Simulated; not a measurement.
PBE against PBE0 for CuH. Each level is taken at its own relaxed geometries (where no basis is named, def2-TZVP; correlated levels with the program's default frozen cores; DFT functionals carry a dispersion term only where D3 is named).

The structure compared is the lowest at PBE0 among those that both levels reach and that pass the checks made (modes over 15 cm⁻¹, clear bonding, no singlet with degenerate open orbitals and, where defined, T1 under 0.022 for singlets or 0.03 for open shells and <S²> within 0.1 of the pure value). Its geometry at PBE0:

```xyz
2

Cu     0.3898     0.1251    -0.6195
H     -0.3898    -0.1251     0.6195
```
Charge 0, spin multiplicity 1.

| quantity | PBE | r2SCANh | PBE0 | CAM-B3LYP | MP2 | PBE − PBE0 |
|---|---|---|---|---|---|---|
| mean Cu–H bond of the singlet (Å) | 1.476 | 1.466 | 1.485 | 1.479 | 1.447 | -0.009 |
| highest mode of the singlet (cm⁻¹) | 1895 | 1929 | 1861 | 1895 | 2004 | +34 |

Singlets are restricted at MP2. Singlets are unrestricted at PBE, r2SCANh, PBE0, CAM-B3LYP. MP2 started from a stationary point reached with r2SCANh/def2-TZVP. Multiplicity 3 is left out (unconverged or unlike at the two levels, or too high above the lowest end found). Multiplicity 5 is left out (unconverged or unlike at the two levels, or too high above the lowest end found). CCSD(T) was run as well, but none of its ends passes the checks.

PBE0 is itself an approximate functional, so these are differences between two approximations. Differences are taken before rounding.
Like structures have the same bonds, angles within 12° and torsions within 30°; open shells and d-metal species must also agree within 0.045 Å and 12 % in the top mode, and such a diatomic may not be both longer by over 0.015 Å and stiffer by over 3 % at one level, to screen out the grossest mismatches of electronic state.
MP2: Frozen core orbitals: 5, fewer than the noble-gas cores hold.
Bonds are judged by distance (1.2 times the sum of covalent radii, 1.32 for bridging hydrogen, 1.5 where pieces are held stiffly; atoms across a flat four-ring of two O, N, S or halogen bridges, and doubly bridged s-block atoms, are not joined).
